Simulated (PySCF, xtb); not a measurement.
C2H7NOSi2, SMILES O[SiH2]C1=NC[SiH2]1.

GFN2-xTB (xtb) at its own geometry gives an orbital gap of 2.53 eV and a dipole moment of 2.60 D.

Geometry: B3LYP-D3(BJ)/def2-SVP. This is a generated structure with no PubChem entry under its InChIKey; it may be hypothetical. One conformer was computed; it need not be the lowest.

Q: What does PBE/def2-TZVP in PySCF give? (Estimate from the structure and the level; the computed values follow.)

A: gap 3.38 eV (levels -5.84 and -2.45 eV), dipole 2.89 D.
